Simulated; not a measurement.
The numbers below are computed, except where a source is named.
Cm LXV, 32 electrons, occupied as [Ar] 3d10 4s2 4p2. Level of theory: scalar-relativistic Kohn-Sham, LDA (Slater exchange, VWN5 correlation), spin-polarised, spherical densities, finite nucleus; open shells are filled with parallel spins first (spin-orbit coupling, left out, can overturn this in heavy ions); Fermi nuclear charge, rms radius 5.8153 fm (a radial shooting solver on a logarithmic mesh with Libxc functionals).

Normalised radial functions P(r) = r R(r), r in bohr:

r,3p up,3d down,4p up
0.0009424,0.0231,0.0001,0.0141
0.001188,0.0333,0.0002,0.0204
0.001511,0.0486,0.0004,0.0298
0.001905,0.0700,0.0007,0.0428
0.002422,0.1018,0.0014,0.0622
0.003055,0.1456,0.0025,0.0890
0.003883,0.2097,0.0047,0.1281
0.004897,0.2960,0.0085,0.1807
0.006225,0.4183,0.0159,0.2551
0.007914,0.5819,0.0294,0.3542
0.009981,0.7845,0.0529,0.4764
0.01269,1.0385,0.0957,0.6282
0.016,1.3116,0.1668,0.7884
0.02034,1.5819,0.2893,0.9407
0.02565,1.7603,0.4782,1.0276
0.03261,1.7486,0.7730,0.9831
0.04113,1.4267,1.1718,0.7347
0.05228,0.6828,1.6920,0.2204
0.06593,-0.4009,2.2376,-0.4698
0.08382,-1.6643,2.7105,-1.1567
0.1057,-2.6245,2.9040,-1.4317
0.1344,-2.9395,2.6871,-0.9661
0.1695,-2.4836,2.0854,0.1992
0.2154,-1.5509,1.2732,1.5696
0.2717,-0.7080,0.5967,2.2422
0.3454,-0.2083,0.1886,1.8909
0.4356,-0.0390,0.0395,1.0172
0.5537,-0.0036,0.0043,0.3199
0.6983,-0.0002,0.0002,0.0580
0.8877,0.0000,0.0000,0.0047

3p up: eigenvalue -8813.9 eV, 1 radial node at r = 0.0609 bohr, <r> = 0.141 bohr, 90 % of the charge inside 0.210 bohr. 3d down: eigenvalue -7852.5 eV, 0 radial nodes, <r> = 0.127 bohr, 90 % of the charge inside 0.196 bohr. 4p up: eigenvalue -4478.4 eV, 2 radial nodes at r = 0.0566, 0.164 bohr, <r> = 0.282 bohr, 90 % of the charge inside 0.402 bohr.

Run time: the run behind this took 0.15 s of wall time on one thread (processor not recorded).
